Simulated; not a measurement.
Values are calculated unless marked as measured or tabulated.
Species: the berkelium ion Bk2+. Configuration: [Rn] 5f9 (the NIST ground configuration). Code: a radial shooting solver on a logarithmic mesh with Libxc functionals. Model: Dirac Kohn-Sham, PBEsol, spin-unpolarised, spherical densities, point nucleus; open shells fill j = l - 1/2 first.

Unscreened Slater integrals over Kohn-Sham orbitals (hartree). Large and small components are both included.

F0(5f7/2,5f7/2): 0.73276
F2(5f7/2,5f7/2): 0.35568
F4(5f7/2,5f7/2): 0.22965
F6(5f7/2,5f7/2): 0.16771
F0(5f7/2,5f5/2): 0.74518
F2(5f7/2,5f5/2): 0.36235
F4(5f7/2,5f5/2): 0.23420
G2(5f7/2,5f5/2): 0.36183
G4(5f7/2,5f5/2): 0.23394
G6(5f7/2,5f5/2): 0.17095
F0(5f7/2,6p3/2): 0.58041
F2(5f7/2,6p3/2): 0.25263
G2(5f7/2,6p3/2): 0.16896
G4(5f7/2,6p3/2): 0.12324
F0(5f7/2,6p1/2): 0.64873
G4(5f7/2,6p1/2): 0.16567
F0(5f5/2,5f5/2): 0.75816
F2(5f5/2,5f5/2): 0.36968
F4(5f5/2,5f5/2): 0.23928
F0(5f5/2,6p3/2): 0.58609
F2(5f5/2,6p3/2): 0.25073
G2(5f5/2,6p3/2): 0.16200
G4(5f5/2,6p3/2): 0.11904
F0(5f5/2,6p1/2): 0.65668
G2(5f5/2,6p1/2): 0.22657
F0(6p3/2,6p3/2): 0.51503
F2(6p3/2,6p3/2): 0.28108
F0(6p3/2,6p1/2): 0.55286
G2(6p3/2,6p1/2): 0.27892
F0(6p1/2,6p1/2): 0.60471

Time and hardware: the calculation behind this needed 0.23 s of wall time on one thread (processor not recorded).
